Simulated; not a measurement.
Tb+, 64 electrons, occupied as [Xe] 4f9 6s1.

All-electron calculation, Dirac Kohn-Sham, PBEsol, spin-unpolarised, spherical densities, point nucleus; open shells fill j = l - 1/2 first. Program: a radial shooting solver on a logarithmic mesh with Libxc functionals.

Energy parts (eV):
total: -318775.12
kinetic: 348662.28
electron-nucleus: -784526.61
Hartree: 123977.28
exchange-correlation: -6888.06

Orbitals (lengths in bohr, moments of r in powers of bohr; r(max) is where P^2 peaks; r(90%) holds 90 % of the orbital's charge):
| orbital | occ. | eigenvalue (eV) | <r^2> | r(max) | r(90%) | <r> |
|---|---|---|---|---|---|---|
| 1s1/2 | 2 | -51790.63 | 0.0006318 | 0.01364 | 0.0389 | 0.02151 |
| 2s1/2 | 2 | -8586.002 | 0.009832 | 0.07769 | 0.142 | 0.09098 |
| 2p1/2 | 2 | -8159.880 | 0.007127 | 0.05860 | 0.125 | 0.07591 |
| 2p3/2 | 4 | -7413.720 | 0.008357 | 0.06452 | 0.134 | 0.08285 |
| 3s1/2 | 2 | -1908.685 | 0.06543 | 0.2201 | 0.351 | 0.2390 |
| 3p1/2 | 2 | -1723.436 | 0.06084 | 0.2073 | 0.344 | 0.2287 |
| 3p3/2 | 4 | -1569.429 | 0.06785 | 0.2198 | 0.362 | 0.2419 |
| 3d3/2 | 4 | -1250.234 | 0.05396 | 0.1743 | 0.334 | 0.2141 |
| 3d5/2 | 6 | -1216.622 | 0.05592 | 0.1778 | 0.340 | 0.2182 |
| 4s1/2 | 2 | -382.6941 | 0.3314 | 0.5052 | 0.779 | 0.5416 |
| 4p1/2 | 2 | -310.1602 | 0.3482 | 0.5089 | 0.805 | 0.5529 |
| 4p3/2 | 4 | -275.8230 | 0.3872 | 0.5356 | 0.849 | 0.5832 |
| 4d3/2 | 4 | -156.4087 | 0.4437 | 0.5422 | 0.930 | 0.6180 |
| 4d5/2 | 6 | -150.2099 | 0.4593 | 0.5509 | 0.946 | 0.6288 |
| 4f5/2 | 6 | -9.7259 | 1.101 | 0.5530 | 1.57 | 0.8946 |
| 4f7/2 | 3 | -8.9427 | 1.162 | 0.5584 | 1.61 | 0.9147 |
| 5s1/2 | 2 | -53.8185 | 1.985 | 1.183 | 1.92 | 1.327 |
| 5p1/2 | 2 | -34.3384 | 2.558 | 1.294 | 2.21 | 1.499 |
| 5p3/2 | 4 | -29.9412 | 2.927 | 1.376 | 2.36 | 1.603 |
| 6s1/2 | 1 | -8.7254 | 15.85 | 3.287 | 5.46 | 3.754 |

The highest occupied level is 6s1/2 at -8.725 eV. The density falls to 0.001 e/bohr^3 at r = 4.45 bohr. For comparison, the ionisation energy in NIST's Atomic Spectra Database is 11.51 eV (semi-empirical). In exact Kohn-Sham theory the highest level is minus the ionisation energy, but local and semilocal functionals leave it too shallow, through self-interaction and a potential that decays too fast; potentials with the right tail come closer. Summed over all electrons, <r^2> = 55.32 bohr^2, which gives a Langevin (diamagnetic) susceptibility term of -43.8 x 10^-6 cm^3/mol.

Beside tabulated values, note that spin-unpolarised runs miss the spin-polarisation part of the exchange energy of open shells.

The run behind this took 0.17 s of wall time on one thread (processor not recorded).
